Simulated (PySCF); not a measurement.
## Size series: photoresist piece

All values: TDA wB97X-D/6-31G*, gas phase, PySCF SCF with an in-house response code, fitting set def2-universal-JFIT up to Ne and JKFIT beyond, grid level 1 (kernel 0), vertical, one conformer each, geometries GFN2-xTB; core orbitals frozen in the response, virtual orbitals above 1.5 Eh left out. The lowest 6 singlets were sought, and the brightest is taken among them. The runs took 4 to 50 CPU minutes each on shared server CPUs.

```csv
repeat units,system,formula,HOMO-LUMO gap / eV,S1 / eV,f(S1),brightest singlet sought / eV,T1 (TDA) / eV
2,CO[C@H]1O[C@@H](O[C@@H]2O[C@H](C)c3ccccc32)c2ccccc21,C18H18O4,10.24,5.64,0.008,7.25,4.22
3,CO[C@H]1O[C@@H](O[C@H]2O[C@@H](O[C@@H]3O[C@@H](C)c4ccccc43)c3ccccc32)c2ccccc21,C26H24O6,9.89,5.64,0.002,6.49,4.21
4,CO[C@@H]1O[C@H](O[C@H]2O[C@@H](O[C@@H]3O[C@@H](O[C@@H]4O[C@H](C)c5ccccc54)c4ccccc43)c3ccccc32)c2ccccc21,C34H30O8,10.12,5.63,0.008,6.48,4.21
```

Hardware used for the timed run behind this: 4 threads of Arm Neoverse N1. The host was shared with other jobs.
